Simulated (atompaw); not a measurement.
Cutoff test, boron, PAW (atompaw)

| Quantity | Value |
| --- | --- |
| Element | boron |
| Generator | atompaw 4.2.0.5 |
| Type | PAW |
| Functional | PBE |
| Relativity | scalar-relativistic |
| Frozen core | [He] |
| Valence charge | 3 |
| Reference configuration | 2s2 2p1 |
| Partial waves | 2s (bound): rc 1.95 bohr; 2s channel at 1.3 Ry: rc 1.95 bohr; 2p (bound): rc 1.95 bohr; 2p channel at 3.3 Ry: rc 1.95 bohr |
| Local potential | troulliermartins scheme with l = 2 at 0 Ry, radius 1.80 bohr |
| Core correction | smooth core density matched at 1.45 bohr |
| Augmentation charge | sinc compensation charge, radius 1.45 bohr; PAW radius 1.95 bohr; waves and projectors: custom rrkj gramschmidtortho |

The pseudo-atom Hamiltonian at the reference potential is diagonalised in spherical Bessel functions j_l(qr) that vanish at 20 bohr, with q² up to the cutoff. All-electron valence levels (Ry): 2s -0.6941, 2p -0.2651.

Question: How do the lowest levels (Ry) of each channel move with the cutoff, and are there ghosts?

Answer:

| cutoff (Ry) | s #1 | p #1 | d #1 | f #1 | f #2 | Σ f·Δε (mRy) |
| --- | --- | --- | --- | --- | --- | --- |
| 8 | -0.6932 | -0.2427 | 0.0661 | 0.1129 | 0.2439 | 24.0 |
| 10 | -0.6937 | -0.2540 | 0.0661 | 0.1129 | 0.2439 | 11.7 |
| 12 | -0.6939 | -0.2601 | 0.0661 | 0.1129 | 0.2439 | 5.3 |
| 15 | -0.6940 | -0.2639 | 0.0661 | 0.1129 | 0.2439 | 1.3 |
| 18 | -0.6941 | -0.2647 | 0.0661 | 0.1129 | 0.2439 | 0.4 |
| 21 | -0.6941 | -0.2650 | 0.0661 | 0.1129 | 0.2439 | 0.1 |
| 25 | -0.6941 | -0.2650 | 0.0661 | 0.1129 | 0.2439 | 0.1 |
| 400 | -0.6941 | -0.2651 | 0.0661 | 0.1129 | 0.2439 | 0.0 |

Result: no extra level below or beside the all-electron valence levels (s, p, d, f tested); 10 mRy is reached at 12 Ry and 1 mRy at 18 Ry.

Timing: the atompaw run behind this took 0.63 s on one thread (processor not recorded).
